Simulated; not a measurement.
Task: These are the eigenvalues of the occupied orbitals of an atom or ion with whole-number occupations (eV). Method: Dirac Kohn-Sham, PBE, spin-unpolarised, spherical densities, finite nucleus; Fermi nuclear charge, rms radius of each element as measured or else 0.836 A^(1/3) + 0.57 fm; computed with a radial shooting solver on a logarithmic mesh with Libxc functionals.

orbital  eigenvalue
1s1/2     -216200.6
2s1/2     -44940.40
2p1/2     -44032.46
2p3/2     -30006.07
3s1/2     -12177.26
3p1/2     -11683.72
3p3/2     -8265.450
3d3/2     -7444.469
3d5/2     -6896.724
4s1/2     -3566.165
4p1/2     -3312.792
4p3/2     -2324.264
4d3/2     -1920.623
4d5/2     -1769.578
4f5/2     -1241.894
4f7/2     -1196.811
5s1/2     -974.6160
5p1/2     -856.8651
5p3/2     -564.6000
5d3/2     -390.6396
5d5/2     -350.7371
6s1/2     -202.9549
6p1/2     -157.2830
5f5/2     -142.4675
5f7/2     -133.3226
6p3/2      -88.9644
6d3/2      -34.0665
6d5/2      -27.8243
7s1/2      -23.9362
7p1/2      -12.5050
7p3/2       -4.7793

Which element is it, and in what charge state? The configuration may be excited. Open shells, if any, are shared by 2j + 1.

Result: Z = 117, tennessine, charge 0: Ts in [Rn] 5f14 6d10 7s2 7p5. The list shows which subshells hold electrons but not how many an open one holds; the 1s level, -7945.2 hartree, gives Z - s = 126.1 by -(Z - s)^2/2, which with screening and relativity narrows Z to a few neighbours, and the depths of the outer levels then fix element, charge and occupations together.

Timing: the run behind this took 0.2 s of wall time on one thread (processor not recorded).
